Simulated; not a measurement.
Reactions of C10H20 (`CCCCCC1CCCC1`).

Gas-phase electronic energies from the program, PBE0-D4/def2-TZVP geometries. CBS: MP2 limit from def2 TZ/QZ plus the TZ coupled-cluster correction, frozen cores. This one scheme is used for every species, atoms too. DFT in def2-TZVPP. No spin–orbit coupling; open shells (•) take unrestricted orbitals. Spin–orbit coupling would lower the free atoms: a little for C. One conformer a species, not always the lowest.

| reaction | HF/CBS(def2) (eV) | B2PLYP (eV) | CCSD(T)/CBS(def2) (eV) |
| --- | --- | --- | --- |
| `CCCCCC1CCCC1` + H₂ → `CC1CCCC1` + `CCCC` | -1.04 | -0.81 | -0.65 |
| `CCCCCC1CCCC1` + H₂S → `CCCCCS` + `C1CCCC1` | 0.03 | 0.05 | 0.15 |
| `CCCCCC1CCCC1` + H₂O → `OC1CCCC1` + `CCCCC` | 0.15 | 0.27 | 0.44 |
| `CCCCCC1CCCC1` + H₂S → `SC1CCCC1` + `CCCCC` | -0.04 | -0.02 | 0.07 |
| `CCCCCC1CCCC1` + `CCCCCS` → `CCCCCSCCCCC` + `C1CCCC1` | 0.11 | 0.05 | 0.06 |
| `CCCCCC1CCCC1` → 10 C• + 20 H• | 96.73 | 126.05 | 127.29 |
| `CCCCCC1CCCC1` + `CCl` → `CCCCCCl` + `CC1CCCC1` | -0.25 | -0.21 | -0.15 |
| `CCCCCC1CCCC1` + `C#CCCC` → `C#CCCCCCCC` + `CC1CCCC1` | -0.07 | -0.04 | -0.02 |

Largest T1 diagnostic: 0.010, for `C#CCCC`.

Wall times of runs on species here: PBE0-D4/def2-TZVP vibrational analysis (9 runs), 0.15 s to 3.6 min each. They ran on 2 to 4 threads of AMD EPYC 7R13 or Arm Neoverse V1 (where recorded), plus one NVIDIA H100 GPU for 2 of the runs. Some shared hosts and GPUs; development build.
